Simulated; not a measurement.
C3H9NSi can be A, `CC([SiH3])C=N`, or B, `C/C=N\[SiH2]C`.

Computed with an electronic-structure code on PBE0-D4/def2-TZVP structures; ΔE is electronic, products minus reactants. CBS: MP2 limit from def2 TZ/QZ plus the TZ coupled-cluster correction, frozen cores. Functionals use def2-TZVPP. B3LYP here is the variant with VWN-RPA as its local correlation; programs differ in this. Each species was taken in one conformer, which may not be the lowest.

A:

Z-matrix (Å, degrees):
```
C
C 1 1.529
H 1 1.093 2 111.2
H 1 1.094 2 111.1 3 -119.8
H 1 1.092 2 111.4 3 120.4
Si 2 1.897 1 110.8 3 -177.6
C 2 1.495 1 112.2 3 61.1
H 2 1.097 1 110.3 3 -60.2
H 6 1.487 2 109.5 1 -65.0
H 6 1.485 2 110.2 1 174.6
H 6 1.488 2 109.1 1 54.2
N 7 1.265 2 128.7 1 -139.8
H 7 1.097 2 114.7 1 41.6
H 12 1.023 7 110.8 2 1.4
```

B:

Z-matrix (Å, degrees):
```
C
C 1 1.496
H 1 1.095 2 109.5
H 1 1.095 2 109.8 3 -116.4
H 1 1.090 2 112.4 3 121.6
N 2 1.258 1 128.6 3 -120.0
H 2 1.102 1 113.7 3 59.7
Si 6 1.733 2 132.9 1 -0.6
C 8 1.863 6 107.8 2 -126.9
H 8 1.487 6 106.1 2 114.1
H 8 1.498 6 115.6 2 -4.8
H 9 1.093 8 110.7 6 64.3
H 9 1.092 8 110.5 6 -55.6
H 9 1.093 8 110.6 6 -175.9
```

Task: Which is lower in electronic energy at CCSD(T)/CBS, and by how much? (Best estimate.)

Result: Computed: B, by 85.2 kJ/mol.

Task: Give E(B) − E(A) in kJ/mol with HF/def2-TZVPP, MP2/def2-TZVPP, ωB97M-V, B3LYP, PBE-D4, r2SCAN-D4, B3LYP-D4. (An estimate is asked.)

Result: Computed: HF/def2-TZVPP -97.9, MP2/def2-TZVPP -85.1, ωB97M-V -88.0, B3LYP -95.2, PBE-D4 -84.3, r2SCAN-D4 -91.5, B3LYP-D4 -91.9. None reverses the order clearly.

Largest T1 diagnostic: 0.012.

In def2-TZVPP, CCSD(T) changes the Hartree–Fock value by +16.0 kJ/mol (the triples alone add +2.0 kJ/mol) and MP2 changes it by +12.8 kJ/mol. The D4 term adds +3.3 kJ/mol with B3LYP and +1.8 kJ/mol with PBE0; it sums over pairs of atoms, weighted by their polarisabilities, and B3LYP, whose exchange is more repulsive, gets the larger term.

Wall times of runs on species here (14 atoms): PBE-D4/def2-TZVPP single point (2 runs), 3.2 to 3.5 s each; B3LYP-D4/def2-TZVPP single point (2 runs), 6 to 6.5 s each; r2SCAN-D4/def2-TZVPP single point (2 runs), 6 to 6.5 s each; wB97M-V/def2-TZVPP single point (2 runs), 14 to 15 s each; PBE0-D4/def2-TZVP relaxation (2 runs), 33 to 36 s each; CCSD(T)/def2-TZVPP single point (2 runs), 4.3 to 5.1 min each. They ran on 4 threads of Arm Neoverse V1. The hosts were shared, and the program was a development build.
